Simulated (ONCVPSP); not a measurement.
**PBE ONCV dataset for H (Z = 1), fully relativistic all-electron reference.**

H (Z = 1), optimised norm-conserving Vanderbilt (ONCV), made with ONCVPSP 4.0.1 (PBE, fully relativistic). Core none, reference 1s1. Waves: 1s: rc 0.75 bohr, ncon 3, nbas 6, qcut 8.6 1/bohr, 3 projectors, debl 1.5 Ha. Local part: polynomial inside 0.70 bohr (lpopt 5, dvloc0 4 Ha). Core correction: none.

Open shells are filled in proportion to 2j + 1.

Problem. Does the generator finish with these settings?

Solution. Yes, a potential is produced and its reference levels are reproduced.

Problem. Estimate the cutoffs (Ha) at which the residual kinetic energy of the hardest occupied pseudo-wave falls to 1 and 0.1 mHa per electron.

Solution. 23 Ha and 36 Ha.

Problem. What does a ghost test show?

Solution. No bound ghost flagged; GHOST(+) flags only above 600 eV.

The ONCVPSP run behind this took 0.82 s on one thread (processor not recorded).
